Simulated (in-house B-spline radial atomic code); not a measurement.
Orbital energies and mean radii along the 55-electron series, configuration 1s2 2s2 2p6 3s2 3p6 3d10 4s2 4p6 4d10 4f5/2(6) 4f7/2(3). The effective charge is n√(-2ε), a non-relativistic measure. Computed with an all-electron radial atomic-structure program (B-spline basis): Dirac-Hartree-Fock, jj configuration that fills j = l - 1/2 first, finite nuclei.

```csv
ion,Z,energy of 4s1/2 (Eh),mean radius of 4s1/2 (bohr),energy of 4d5/2 (Eh),mean radius of 4d5/2 (bohr),energy of 4f7/2 (Eh),mean radius of 4f7/2 (bohr),effective charge of 4s1/2
Hg25+,80,-56.501,0.39085,-39.278,0.42879,-29.861,0.42219,42.521
Tl26+,81,-59.554,0.38317,-41.652,0.4199,-31.982,0.41139,43.655
Pb27+,82,?,?,?,?,?,?,?
Bi28+,83,?,?,?,?,?,?,?
Po29+,84,-69.25,0.36151,-49.164,0.39531,-38.73,0.38239,47.074
At30+,85,-72.665,0.35471,-51.798,0.38774,-41.106,0.3737,48.221
Rn31+,86,?,?,?,?,?,?,?
Fr32+,87,-79.772,0.34171,-57.258,0.37344,-46.049,0.35756,50.524
Ra33+,88,-83.469,0.33548,-60.084,0.36667,-48.616,0.35004,51.682
Ac34+,89,-87.263,0.32942,-62.975,0.36014,-51.245,0.34287,52.843
Th35+,90,-91.153,0.32353,-65.93,0.35384,-53.937,0.336,54.008
```

**Question.** Fill in the row of Pb27+.

**Answer.** energy of 4s1/2 (Eh): -62.696; mean radius of 4s1/2 (bohr): 0.37572; energy of 4d5/2 (Eh): -44.092; mean radius of 4d5/2 (bohr): 0.41137; energy of 4f7/2 (Eh): -34.167; mean radius of 4f7/2 (bohr): 0.40119; effective charge of 4s1/2: 44.791.

**Question.** Fill in the row of Bi28+.

**Answer.** energy of 4s1/2 (Eh): -65.928; mean radius of 4s1/2 (bohr): 0.36851; energy of 4d5/2 (Eh): -46.596; mean radius of 4d5/2 (bohr): 0.40318; energy of 4f7/2 (Eh): -36.417; mean radius of 4f7/2 (bohr): 0.39154; effective charge of 4s1/2: 45.931.

**Question.** Fill in the row of Rn31+.

**Answer.** energy of 4s1/2 (Eh): -76.171; mean radius of 4s1/2 (bohr): 0.34812; energy of 4d5/2 (Eh): -54.495; mean radius of 4d5/2 (bohr): 0.38046; energy of 4f7/2 (Eh): -43.546; mean radius of 4f7/2 (bohr): 0.36543; effective charge of 4s1/2: 49.371.

**Question.** How does the screening of 4s1/2 change?

**Answer.** Z less the effective charge goes from 37.48 at Z = 80 to 35.99 at Z = 90; as the effective charge is taken from the energy by the non-relativistic formula, relativistic binding enters this too.

Time and hardware: 11 timed runs behind this needed 0.57 to 0.95 s of wall time each (median 0.92 s), on one thread (processor not recorded).
